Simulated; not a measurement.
Frontier orbitals of CH$_{7}$AlBNSi (`C[N]1B[SiH2][AlH]1`).

Cartesian coordinates in Å:
```
C -1.113 -0.903 1.343
N -0.238 -0.318 0.347
B -0.383 0.990 -0.155
Si 1.118 1.276 -1.520
Al 1.229 -0.920 -0.577
H -1.888 -0.195 1.645
H -0.551 -1.198 2.234
H -1.601 -1.803 0.956
H -1.266 1.711 0.226
H 0.719 1.459 -2.943
H 2.160 2.285 -1.183
H 1.815 -2.386 -0.373
```

The species carries charge 0 and has multiplicity 1. The geometry is a stationary point of PBE0-D4/def2-TZVP. Basis def2-TZVPP.

```csv
functional,HOMO (eV),LUMO (eV),gap (eV)
PBE,-5.47,-2.24,3.23
revPBE,-5.43,-2.15,3.28
PBE0,-6.46,-1.47,4.99
r2SCANh,-6.03,-1.72,4.31
HSE06 (plane-wave form),-6.07,-1.84,4.23
LC-ωPBE,-8.94,0.54,9.48
ωB97X-V,-8.64,0.43,9.07
ωB97M-V,-8.42,0.17,8.59
```

A quarter of exact exchange (PBE0) shifts PBE's HOMO by −0.99 eV and its LUMO by +0.77 eV; full exchange at long range (ωB97M-V) shifts them by −2.94 and +2.41 eV. The gap opens from 3.23 to 8.59 eV, since occupied levels lose self-interaction and empty ones feel all the electrons. A positive LUMO is unbound and depends on the basis.

LC-ωPBE has ω = 0.4 bohr⁻¹.

Wall times of runs on this molecule (12 atoms): LC-wPBE/def2-TZVPP single point, 3.2 s; wB97X-V/def2-TZVPP single point, 9.5 s; wB97M-V/def2-TZVPP single point, 14 s; PBE0-D4/def2-TZVP vibrational analysis, 3 min. They ran on 4 threads of Arm Neoverse V1. The hosts were shared, so the times are rough. The program was a development build.
